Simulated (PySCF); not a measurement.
## Electron correlation in Cl⁻ (chlorine, charge -1)

[Ar], closed-shell 1S. Computed with PySCF 2.14 in x2c-QZVPPall with one added diffuse shell each of s, p, d, f type (10s7p5d3f1g, 86 functions), with scalar relativity by spin-free X2C-1e. Frozen: 1s2; 16 electrons correlated.

| level | correlation energy (mhartree) |
| --- | --- |
| CCSD | -419.17 |
| (T) | -12.76 |
| CCSD(T) | -431.93 |

Diagnostics: T1 = 0.0040, D1 = 0.0078, largest double amplitude 0.034.

Cost of the coupled-cluster step: roughly 15 core-seconds, for 16 correlated electrons.

This basis was not built for core-valence correlation, so the inner-shell part is incomplete.
